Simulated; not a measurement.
Excited configurations of Ac+: one electron is placed in a higher orbital outside [Rn] 7s1. The ground configuration is [Rn] 7s2. Method: scalar-relativistic Kohn-Sham, PBEsol, spin-polarised, spherical densities, point nucleus; open shells are filled with parallel spins first (spin-orbit coupling, left out, can overturn this in heavy ions); computed with a radial shooting solver on a logarithmic mesh with Libxc functionals. Excitation = E - E(ground); binding = E(ion) - E, where the ion is the core of charge +2; n* = 2/sqrt(2 binding) in atomic units, and the quantum defect is n - n*.

| outer orbital | excitation (eV) | binding (eV) | n* | quantum defect | <r> (bohr) |
|---|---|---|---|---|---|
| 5f | 3.124 | 8.627 | 2.512 | 2.488 | 2.272 |
| 6d | 0.557 | 11.194 | 2.205 | 3.795 | 3.182 |
| 6f | 8.052 | 3.699 | 3.836 | 2.164 | 8.132 |
| 7p | 3.224 | 8.527 | 2.526 | 4.474 | 4.901 |
| 7d | 6.992 | 4.759 | 3.382 | 3.618 | 7.587 |
| 7f | 9.239 | 2.512 | 4.655 | 2.345 | 14.24 |

The Delta-SCF ionisation energy is 11.751 eV (NIST Atomic Spectra Database: 11.75 eV, semi-empirical). Self-interaction in the functional shifts the binding energies and quantum defects, so they are the method's values and not measured ones.

Timing: 8 timed runs behind this needed 0.34 to 0.39 s of wall time each (median 0.35 s), on one thread of Arm Neoverse V2. The hosts were shared with other jobs, which can slow a run.
